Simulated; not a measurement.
The structure below was handed to an optimiser as a first guess. W(O)3 (intended: bonds W1–O2, W1–O3, W1–O4), bond W1-O3 stretched by 1.4 A.

```xyz
4

W      0.1064     0.1686    -0.2877
O      1.6578    -0.1817    -0.9728
O     -0.8453    -1.3397     2.2866
O     -0.9188     1.3529    -1.0261
```
Charge 0, spin multiplicity 3.

Calculation: B3LYP (VWN5)/def2-TZVP with def2 ECPs, unrestricted.

After 9 energy evaluations the energy has fallen by 371.6 kJ/mol and the intended bonds are there. Against the start: Newly counted as bonds: W1–O3 (3.13 → 1.91 Å). The end point (C2v): first-order saddle, 95i cm⁻¹. The lowest imaginary mode moves mainly O2, O4, O3. The symmetry of the start probably held the run here.
Pushed off the saddle, the structure relaxes by a further 4.40 kJ/mol and now the bonds are those of the previous point (now against before: another conformation or arrangement). The end point (Cs): minimum.

Final geometry:
```xyz
4

W     -0.0515    -0.0905    -0.1141
O      1.6049    -0.1392    -0.5777
O     -0.4623    -0.7196     1.6281
O     -0.8683     1.3339    -0.6289
```

At the end point <S²> = 2.01. Spin–orbit coupling is left out, which matters for heavy atoms. The multiplicity was held at 3; other spin states were not compared, and one may lie lower. Bonds are judged by distance (1.2 times the sum of covalent radii, 1.32 for bridging hydrogen, 1.5 where pieces are held stiffly; atoms across a flat four-ring of two O, N, S or halogen bridges, and doubly bridged s-block atoms, are not joined).
